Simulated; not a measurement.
The numbers below are computed, except where a source is named.
Minus the highest occupied eigenvalue as an estimate of the ionisation energy, Sb to Sb19+. The LB94 potential has the -1/r tail that LDA and GGA lack but no energy functional. Level of theory: Dirac Kohn-Sham, LB94 model potential, spin-unpolarised, spherical densities, finite nucleus; open shells fill j = l - 1/2 first; Fermi nuclear charge, rms radius 4.6802 fm (a radial shooting solver on a logarithmic mesh with Libxc functionals).

species,configuration,HOMO,-e(HOMO) (eV),<r> (bohr),"IE, NIST (eV)",kind
Sb,[Kr] 4d10 5s2 5p3,5p3/2,8.484,2.86,8.608,exp.
Sb+,[Kr] 4d10 5s2 5p2,5p1/2,17.318,2.52,16.63,exp.
Sb2+,[Kr] 4d10 5s2 5p1,5p1/2,26.553,2.36,25.324,exp.
Sb3+,[Kr] 4d10 5s2,5s1/2,46.552,1.97,43.80,exp.
Sb4+,[Kr] 4d10 5s1,5s1/2,58.616,1.89,55.0,semi-emp.
Sb5+,[Kr] 4d10,4d5/2,99.492,1.01,99.51,exp.
Sb6+,[Kr] 4d9,4d5/2,120.26,0.984,117,theory
Sb7+,[Kr] 4d8,4d5/2,141.97,0.959,139,theory
Sb8+,[Kr] 4d7,4d5/2,164.56,0.937,162,theory
Sb9+,[Kr] 4d6,4d5/2,188.00,0.916,185,theory
Sb10+,[Kr] 4d5,4d5/2,212.26,0.896,214,theory
Sb11+,[Kr] 4d4,4d3/2,239.09,0.870,238,theory
Sb12+,[Kr] 4d3,4d3/2,265.08,0.853,265,theory
Sb13+,[Kr] 4d2,4d3/2,291.83,0.836,292,theory
Sb14+,[Kr] 4d1,4d3/2,319.33,0.821,317,theory
Sb15+,[Kr],4p3/2,420.27,0.770,420,theory
Sb16+,[Ar] 3d10 4s2 4p5,4p3/2,450.26,0.760,447,theory
Sb17+,[Ar] 3d10 4s2 4p4,4p3/2,480.79,0.750,479,theory
Sb18+,[Ar] 3d10 4s2 4p3,4p3/2,511.89,0.741,510,theory
Sb19+,[Ar] 3d10 4s2 4p2,4p1/2,556.42,0.714,552,theory

Reference values: NIST Atomic Spectra Database (exp. = measured, semi-emp. = semi-empirical, theory = theoretical value adopted there). Spin polarisation and multiplet splitting are left out.

Beside tabulated values, note that spin-unpolarised runs miss the spin-polarisation part of the exchange energy of open shells.

Cost: 20 timed runs behind this took 0.1 to 3.5 s of wall time each (median 0.11 s), on one thread (processor not recorded).
